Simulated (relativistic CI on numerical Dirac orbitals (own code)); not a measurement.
Magnetism of Cf5+, 5f7, in a crystal field

Calculated by Dirac-Coulomb-Breit CI, KLI orbitals optimised for each configuration, QED by a radiative potential, valence Slater integrals scaled by 0.75, one configuration in a parametric crystal field (own radial code).

Field parameters in Wybourne normalisation; cubic f-shell fields have B⁴₄ = √(5/14) B⁴₀ and B⁶₄ = −√(7/2) B⁶₀. The field is a parameter set, without covalency.

S is read from ⟨S²⟩ = S(S + 1).

Powder χT (cm³ K mol⁻¹) by Van Vleck's formula, with temperature-independent terms:

| Field | 2 K | 5 K | 10 K | 20 K | 50 K | 100 K | 200 K | 300 K |
| --- | --- | --- | --- | --- | --- | --- | --- | --- |
| D3d, B20 = 8140, B40 = -3670, B43 = 4210, B60 = -460, B63 = -290, B66 = 1520 cm⁻¹ | 5.3 | 5.33 | 5.36 | 5.44 | 5.66 | 6.01 | 6.48 | 6.7 |
| Oh, B40 = -7860, B60 = 2360 cm⁻¹ | 2.41 | 3.32 | 4.6 | 5.7 | 6.33 | 6.66 | 6.85 | 6.9 |

Question: For D3d, B20 = 8140, B40 = -3670, B43 = 4210, B60 = -460, B63 = -290, B66 = 1520 cm⁻¹: what effective moment follows at 300 K?

Answer: μ_eff = √(8χT) = 7.32 μB. The LS value g√(J(J + 1)) of the free ion's 8S°_7/2 level is 7.94 μB. The level holds only 67 % of that term, so intermediate coupling accounts for much of any difference.
